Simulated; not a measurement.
Nudged elastic band run: BClFH3O

The input (input.yaml):

```yaml
crystal:
  periodic: [false, false, false]
  atoms:
    - { symbol: B, position_ang: [-0.111165, -0.629812, -0.061036] }
    - { symbol: O, position_ang: [-0.451473, 0.180822, 0.958456] }
    - { symbol: H, position_ang: [-1.152119, -0.153572, 1.498927] }
    - { symbol: F, position_ang: [0.86532, -0.219158, -0.854653] }
    - { symbol: H, position_ang: [-0.644361, -1.67824, -0.272524] }
    - { symbol: Cl, position_ang: [0.552809, 3.256779, 2.120892] }
    - { symbol: H, position_ang: [0.29379, 2.127882, 1.569438] }
basis:
  gaussian: { orbitals: cc-pVDZ }
hamiltonian:
  xc: hf
neb:
  order_check: false
  images: 7
  f_tol: 0.03
  max_iterations: 60
  final_atoms:
    - { symbol: B, position_ang: [-0.08256793, 0.40665363, -0.06627203] }
    - { symbol: O, position_ang: [-0.28612732, -0.03663359, 1.6622466] }
    - { symbol: H, position_ang: [-0.71753837, 0.65274682, 2.1554675] }
    - { symbol: F, position_ang: [1.24563255, 0.1664893, -0.17315037] }
    - { symbol: H, position_ang: [-0.84580581, -0.32678378, -0.60831488] }
    - { symbol: Cl, position_ang: [-0.53791849, 2.181588, -0.05451792] }
    - { symbol: H, position_ang: [0.57712637, -0.15935938, 2.04404111] }
  initial_path:
    images:
      - { positions_ang: [[-0.111165, -0.629812, -0.061036], [-0.451473, 0.180822, 0.958456], [-1.152119, -0.153572, 1.498927], [0.86532, -0.219158, -0.854653], [-0.644361, -1.67824, -0.272524], [0.552809, 3.256779, 2.120892], [0.29379, 2.127882, 1.569438]] }
      - { positions_ang: [[-0.06463297, -0.49039835, -0.03024797], [-0.36929271, 0.16393491, 1.16912125], [-1.1308587, -0.148418, 1.63948989], [0.9702188, -0.19919097, -0.75627232], [-0.70380149, -1.29293326, -0.36488515], [0.44328148, 2.95156064, 1.72346249], [0.20788659, 1.90014603, 1.57883181]] }
      - { positions_ang: [[-0.01810095, -0.3509847, 0.00054006], [-0.28711241, 0.14704783, 1.37978651], [-1.1095984, -0.143264, 1.78005278], [1.07511759, -0.17922395, -0.65789164], [-0.76324198, -0.90762653, -0.4572463], [0.33375396, 2.64634229, 1.32603299], [0.12198319, 1.67241006, 1.58822561]] }
      - { positions_ang: [[0.02843108, -0.21157105, 0.03132808], [-0.20493212, 0.13016074, 1.59045176], [-1.08833811, -0.13811001, 1.92061568], [1.18001639, -0.15925692, -0.55951097], [-0.82268246, -0.52231979, -0.54960745], [0.22422645, 2.34112393, 0.92860348], [0.03607978, 1.44467409, 1.59761942]] }
      - { positions_ang: [[0.0749631, -0.07215739, 0.06211611], [-0.12275183, 0.11327365, 1.80111701], [-1.06707781, -0.13295601, 2.06117857], [1.28491518, -0.13928989, -0.46113029], [-0.88212295, -0.13701306, -0.6419686], [0.11469893, 2.03590558, 0.53117397], [-0.04982362, 1.21693812, 1.60701322]] }
      - { positions_ang: [[0.03558034, 0.04754536, 0.03001907], [-0.1635957, 0.07579684, 1.76639941], [-0.97969295, 0.0634697, 2.0847508], [1.27509453, -0.06284509, -0.38913531], [-0.87304367, -0.18445574, -0.63355517], [-0.04845543, 2.07232618, 0.384751], [0.10691388, 0.87286375, 1.7162702]] }
      - { positions_ang: [[-0.00380242, 0.16724812, -0.00207796], [-0.20443958, 0.03832003, 1.73168181], [-0.89230809, 0.25989541, 2.10832303], [1.26527387, 0.01359971, -0.31714033], [-0.86396438, -0.23189842, -0.62514174], [-0.21160978, 2.10874679, 0.23832802], [0.26365138, 0.52878937, 1.82552717]] }
      - { positions_ang: [[-0.04318518, 0.28695087, -0.034175], [-0.24528345, 0.00084322, 1.6969642], [-0.80492323, 0.45632112, 2.13189527], [1.25545321, 0.0900445, -0.24514535], [-0.8548851, -0.2793411, -0.61672831], [-0.37476414, 2.14516739, 0.09190505], [0.42038887, 0.184715, 1.93478414]] }
      - { positions_ang: [[-0.08256793, 0.40665363, -0.06627203], [-0.28612732, -0.03663359, 1.6622466], [-0.71753837, 0.65274682, 2.1554675], [1.24563255, 0.1664893, -0.17315037], [-0.84580581, -0.32678378, -0.60831488], [-0.53791849, 2.181588, -0.05451792], [0.57712637, -0.15935938, 2.04404111]] }
```

Launched with:

```bash
$ dft run input.yaml --threads 1 --pin off --max-ram 2048MiB --backend cpu --events-out ev --progress --plain --runs-dir out
```

Output, in part (warnings, iteration lines, the closing report on the highest movable image, with atoms numbered from 0):

```
NEB end point (image 0): max|allowed force component| = 1.900e-2 eV/Å (the criterion of neb.relax_end_points is 1.000e-2)
NEB end point (image 8): max|allowed force component| = 2.350e-2 eV/Å (the criterion of neb.relax_end_points is 1.000e-2)
NEB iter   1: max|band force component| = 3.517e1 eV/Å  barrier→ = 6.2189 eV  barrier← = 5.7247 eV  Δτ_max = 0.1989 Å  (309 SCF iters)
NEB iter   2: max|band force component| = 5.233e0 eV/Å  barrier→ = 2.0144 eV  barrier← = 1.5202 eV  Δτ_max = 0.1967 Å  (255 SCF iters)
NEB iter   3: max|band force component| = 2.968e0 eV/Å  barrier→ = 1.9467 eV  barrier← = 1.4525 eV  Δτ_max = 0.1977 Å  (247 SCF iters)
NEB iter   4: max|band force component| = 1.329e0 eV/Å  barrier→ = 1.4887 eV  barrier← = 0.9945 eV  Δτ_max = 0.1325 Å  (233 SCF iters)
NEB iter   5: max|band force component| = 1.857e0 eV/Å  barrier→ = 1.2949 eV  barrier← = 0.8007 eV  Δτ_max = 0.0665 Å  (235 SCF iters)
NEB iter   6: max|band force component| = 1.648e0 eV/Å  barrier→ = 1.1520 eV  barrier← = 0.6578 eV  Δτ_max = 0.0668 Å  (240 SCF iters)
NEB iter   7: max|band force component| = 1.064e0 eV/Å  barrier→ = 1.0756 eV  barrier← = 0.5814 eV  Δτ_max = 0.0664 Å  (241 SCF iters)
NEB iter   8: max|band force component| = 1.065e0 eV/Å  barrier→ = 1.0532 eV  barrier← = 0.5590 eV  CI = image 5  Δτ_max = 0.1351 Å  (240 SCF iters)
NEB iter   9: max|band force component| = 1.172e0 eV/Å  barrier→ = 1.4378 eV  barrier← = 0.9436 eV  CI = image 5  Δτ_max = 0.1387 Å  (237 SCF iters)
NEB iter  10: max|band force component| = 8.331e-1 eV/Å  barrier→ = 1.6429 eV  barrier← = 1.1488 eV  CI = image 5  Δτ_max = 0.0662 Å  (238 SCF iters)
NEB iter  11: max|band force component| = 6.949e-1 eV/Å  barrier→ = 1.6137 eV  barrier← = 1.1196 eV  CI = image 5  Δτ_max = 0.0429 Å  (242 SCF iters)
NEB iter  12: max|band force component| = 3.733e-1 eV/Å  barrier→ = 1.5995 eV  barrier← = 1.1053 eV  CI = image 5  Δτ_max = 0.0657 Å  (244 SCF iters)
NEB iter  13: max|band force component| = 2.999e-1 eV/Å  barrier→ = 1.5923 eV  barrier← = 1.0981 eV  CI = image 5  Δτ_max = 0.0241 Å  (243 SCF iters)
NEB iter  14: max|band force component| = 2.026e-1 eV/Å  barrier→ = 1.5860 eV  barrier← = 1.0918 eV  CI = image 5  Δτ_max = 0.0133 Å  (247 SCF iters)
NEB iter  15: max|band force component| = 1.538e-1 eV/Å  barrier→ = 1.5816 eV  barrier← = 1.0874 eV  CI = image 5  Δτ_max = 0.0172 Å  (247 SCF iters)
NEB iter  16: max|band force component| = 6.804e-2 eV/Å  barrier→ = 1.5796 eV  barrier← = 1.0854 eV  CI = image 5  Δτ_max = 0.0135 Å  (246 SCF iters)
NEB iter  17: max|band force component| = 2.981e-2 eV/Å  barrier→ = 1.5789 eV  barrier← = 1.0847 eV  CI = image 5  Δτ_max = 0.0000 Å  (649 SCF iters)
Total energy: -17967.91530844 eV, -660.3087084947 hartree
Atom 0 at     0.029854    -0.032862     0.130389 Å, force    -0.006459    -0.016250     0.026447 eV/Å
Atom 1 at    -0.059260     0.034909     1.604873 Å, force    -0.015735    -0.026341    -0.035047 eV/Å
Atom 2 at    -0.927672    -0.179159     1.931064 Å, force     0.006963     0.010052     0.027794 eV/Å
Atom 3 at     1.240400    -0.266673    -0.301810 Å, force     0.015787     0.007593    -0.005666 eV/Å
Atom 4 at    -0.953836    -0.238164    -0.492956 Å, force    -0.002497     0.003963    -0.016875 eV/Å
Atom 5 at     0.002017     2.425444     0.515524 Å, force     0.000743    -0.007167     0.007064 eV/Å
Atom 6 at     0.021298     1.141206     1.572415 Å, force     0.001199     0.028149    -0.003717 eV/Å
Dipole moment:    -0.538744    -0.908584     0.493279 e Å
```

The run converged. Neighbouring images differ by up to 1.2 eV, so the band resolves the path poorly. A vibrational analysis at the climbing image gives one clearly imaginary mode, 996i cm⁻¹: a first-order saddle point. The orbitals stay closed-shell, which can raise the energy where a bond breaks towards radicals; this wasn't checked here.

Final band (atoms are numbered from 1 in the order of the input):

| image | path coordinate (Å) | energy (eV) | Cl6–H7 (Å) | B1–Cl6 (Å) | O2–H7 (Å) |
| --- | --- | --- | --- | --- | --- |
| 0 | 0.00 | 0.00 | 1.28 | 4.51 | 2.17 |
| 1 | 0.71 | 0.01 | 1.28 | 4.34 | 2.18 |
| 2 | 1.41 | 0.04 | 1.28 | 4.02 | 2.25 |
| 3 | 2.12 | 0.09 | 1.28 | 3.56 | 2.28 |
| 4 | 2.82 | 0.33 | 1.29 | 2.97 | 1.88 |
| 5 | 3.53 | 1.58 | 1.66 | 2.49 | 1.11 |
| 6 | 4.40 | 0.59 | 2.41 | 1.87 | 0.95 |
| 7 | 5.26 | 0.51 | 2.94 | 1.84 | 0.95 |
| 8 | 6.13 | 0.49 | 3.34 | 1.83 | 0.95 |

The run took 2.5 min on 1 thread of Arm Neoverse V1, on a shared host, peak memory 0.15 GiB.
